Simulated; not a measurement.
Reactions of CH3ClF2Ti, SMILES `[CH3][Ti]([F])([F])[Cl]`.

Computed with an electronic-structure code on PBE0-D4/def2-TZVP structures; ΔE is electronic, products minus reactants. CBS: MP2 limit from def2 TZ/QZ plus the TZ coupled-cluster correction, frozen cores. This one scheme is used for every species. Functionals use def2-TZVPP. Elements past krypton have def2 core potentials. For Br, I, Se, Ti outer-core shells are correlated without core-valence functions, which leaves a few kJ/mol of doubt a bond. Scalar relativity is left out up to krypton. Each species was taken in one conformer, which may not be the lowest.

| reaction | CCSD/CBS(def2) (eV) | MP2/CBS(def2) (eV) | PBE-D4 (eV) | PBE0-D4 (eV) |
| --- | --- | --- | --- | --- |
| `[CH3][Ti]([F])([F])[Cl]` + H₂S → `[F][Ti]([F])([SH])[Cl]` + CH₄ | -0.99 | -1.23 | -1.31 | -1.22 |
| `[CH3][Ti]([F])([F])[Cl]` + `O=C/C=C\O` → `[CH3][Ti-]1([F])([Cl])[O]C=CC=[O+]1` + H–F | -0.12 | -0.13 | 0.17 | 0.06 |
| `[CH3][Ti]([F])([F])[Cl]` + HCl → `[F][Ti]([F])([Cl])[Cl]` + CH₄ | -1.56 | -1.76 | -1.83 | -1.76 |
| `[CH3][Ti]([F])([F])[Cl]` + H₂Se → `[F][Ti]([F])([Cl])[SeH]` + CH₄ | -1.08 | -1.36 | -1.38 | -1.29 |
| `[CH3][Ti]([F])([F])[Cl]` + CH₄ → `[CH3][Ti]([CH3])([F])[F]` + HCl | 1.92 | 2.03 | 2.02 | 2.00 |
| `[CH3][Ti]([F])([F])[Cl]` + CH₃SH → `C[S][Ti]([F])([F])[Cl]` + CH₄ | -1.06 | -1.35 | -1.39 | -1.28 |
| `[CH3][Ti]([F])([F])[Cl]` + H–F → `[CH3][Ti]([F])([F])[F]` + HCl | -0.17 | -0.04 | -0.24 | -0.19 |
| `[CH3][Ti]([F])([F])[Cl]` + HI → `[F][Ti]([F])([Cl])[I]` + CH₄ | -1.46 | -1.82 | -1.77 | -1.69 |
| `[CH3][Ti]([F])([F])[Cl]` + HBr → `[F][Ti]([F])([Cl])[Br]` + CH₄ | -1.58 | -1.83 | -1.84 | -1.77 |

**Question.** Give the CCSD(T)/CBS values in the same order. (Estimate.)

**Answer.** The calculation gave: -1.13, -0.15, -1.67, -1.23, 1.97, -1.23, -0.13, -1.63, -1.71 eV.

Largest T1 diagnostic: 0.025, for `[F][Ti]([F])([SH])[Cl]`, so its coupled-cluster energy is less sure.

Wall times of runs on species here (2 to 15 atoms): PBE-D4/def2-TZVPP single point (19 runs), 0.2 to 4.9 s each on 2 to 4 threads, plus one NVIDIA H100 GPU for 2 of the runs; PBE0-D4/def2-TZVP vibrational analysis (19 runs), 1.2 s to 3 min each on 2 to 4 threads, plus one NVIDIA H100 GPU for 2 of the runs. They ran on various AMD EPYC, Arm Neoverse and Intel Xeon processors (where recorded). Some hosts and some GPUs were shared, and the program was a development build.
